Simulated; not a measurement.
The ytterbium ion Yb+, configuration [Kr] 4d10 4f14 5s2 5p5 6s1 5f1 (not the ground configuration). Method: scalar-relativistic Kohn-Sham, PBE, spin-polarised, spherical densities, finite nucleus; open shells are filled with parallel spins first (spin-orbit coupling, left out, can overturn this in heavy ions); Fermi nuclear charge, rms radius 5.3108 fm; computed with a radial shooting solver on a logarithmic mesh with Libxc functionals.

Unscreened Slater integrals over Kohn-Sham orbitals (cm^-1). They are taken over the spin-up orbitals.

\begin{tabular}{lr}
integral & value \\ \hline
F0(5f,5f) & 24918 \\
F2(5f,5f) & 13478 \\
F4(5f,5f) & 8904.2 \\
F6(5f,5f) & 6557.3 \\
F0(5f,6s) & 31209 \\
G3(5f,6s) & 3699.8 \\
F0(5f,4f) & 32078 \\
F2(5f,4f) & 1103.8 \\
F4(5f,4f) & 286.40 \\
F6(5f,4f) & 166.19 \\
G0(5f,4f) & 344.89 \\
G2(5f,4f) & 281.90 \\
G4(5f,4f) & 190.79 \\
G6(5f,4f) & 140.33 \\
F0(5f,5p) & 31840 \\
F2(5f,5p) & 2487.2 \\
G2(5f,5p) & 231.72 \\
G4(5f,5p) & 168.89 \\
F0(6s,6s) & 63064 \\
F0(6s,4f) & 82017 \\
G3(6s,4f) & 3371.5 \\
F0(6s,5p) & 77637 \\
G1(6s,5p) & 6810.7 \\
F0(4f,4f) & 269530 \\
F2(4f,4f) & 124700 \\
F4(4f,4f) & 77599 \\
F6(4f,4f) & 55650 \\
F0(4f,5p) & 167710 \\
F2(4f,5p) & 56634 \\
G2(4f,5p) & 30407 \\
G4(4f,5p) & 23113 \\
F0(5p,5p) & 139810 \\
F2(5p,5p) & 75225 \\
\end{tabular}

Derived for the open shells (J is the average intra-shell exchange parameter used in DFT+U). 5p: J = F2/5 = 15050 cm^-1. 5f: F4/F2 = 0.661, F6/F2 = 0.487, J = (286 F2 + 195 F4 + 250 F6)/6435 = 1124 cm^-1.

Timing: the run behind this took 0.43 s of wall time on one thread of Arm Neoverse N1. The host was shared, so the time is rough.
